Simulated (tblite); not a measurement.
Compound: CH₇NO₂Si₂.
Bonds: N1–C2, C2–O3 (double), C2–Si4, Si4–O5, O5–Si6. Hydrogens: H7, H8 on N1; H9, H10 on Si4; H11, H12, H13 on Si6.

A start from a force field or distance geometry was refined with tblite, GFN2-xTB geometry optimisation, gas phase. Values at the start:

```tsv
coordinate	start
N1–C2	1.414 Å
N1–H7	1.039 Å
N1–H8	1.050 Å
C2=O3	1.266 Å
C2–Si4	1.826 Å
Si4–O5	1.700 Å
Si4–H9	1.458 Å
O5–Si6	1.727 Å
Si6–H11	1.478 Å
N1–C2–O3	117.0°
N1–C2–Si4	123.0°
C2–Si4–O5	112.6°
O3–C2–Si4	120.0°
Si4–O5–Si6	105.9°
```

Task: How do these coordinates change at the GFN2-xTB level?

Result: 
```json
{"coordinate": "O5–Si6", "GFN2-xTB (Å or °)": "1.626", "change": "-0.101"}
{"coordinate": "C2–Si4", "GFN2-xTB (Å or °)": "1.917", "change": "+0.091"}
{"coordinate": "Si4–O5", "GFN2-xTB (Å or °)": "1.626", "change": "-0.074"}
{"coordinate": "N1–C2", "GFN2-xTB (Å or °)": "1.351", "change": "-0.063"}
{"coordinate": "C2=O3", "GFN2-xTB (Å or °)": "1.217", "change": "-0.049"}
{"coordinate": "N1–H8", "GFN2-xTB (Å or °)": "1.009", "change": "-0.041"}
{"coordinate": "N1–H7", "GFN2-xTB (Å or °)": "1.004", "change": "-0.035"}
{"coordinate": "Si6–H11", "GFN2-xTB (Å or °)": "1.460", "change": "-0.018"}
{"coordinate": "Si4–H9", "GFN2-xTB (Å or °)": "1.460", "change": "+0.002"}
{"coordinate": "Si4–O5–Si6", "GFN2-xTB (Å or °)": "155.2", "change": "+49.3"}
{"coordinate": "C2–Si4–O5", "GFN2-xTB (Å or °)": "105.1", "change": "-7.5"}
{"coordinate": "N1–C2–Si4", "GFN2-xTB (Å or °)": "117.3", "change": "-5.7"}
{"coordinate": "N1–C2–O3", "GFN2-xTB (Å or °)": "121.8", "change": "+4.8"}
{"coordinate": "O3–C2–Si4", "GFN2-xTB (Å or °)": "121.0", "change": "+1.0"}
```

The energy falls by 31.5 kcal/mol over 135 L-BFGS steps, the largest force on an atom goes from 4.84 to 0.006 eV/Å, and the atoms move by 0.948 Å rms after alignment. The bond that changes most is O5–Si6 (siloxane oxygen to oxygen-bound silicon), which shortens by 0.101 Å. Bonds longer at the end by more than 0.005 Å: 2 of 12; shorter: 9. Among the dihedrals that turn most is N1–C2–Si4–O5, from 49° to 2°. Rotational constants go from 6389, 1045, 959.6 to 5735, 1105, 947.1 MHz.

Time: 1.3 s of wall time. Hardware: Arm Neoverse N1, one thread, on a shared host.

Its lowest GFN2-xTB frequency is 2 cm⁻¹, too small to tell a flat minimum from a shallow saddle. One conformer, not necessarily the lowest.

These are computed values.
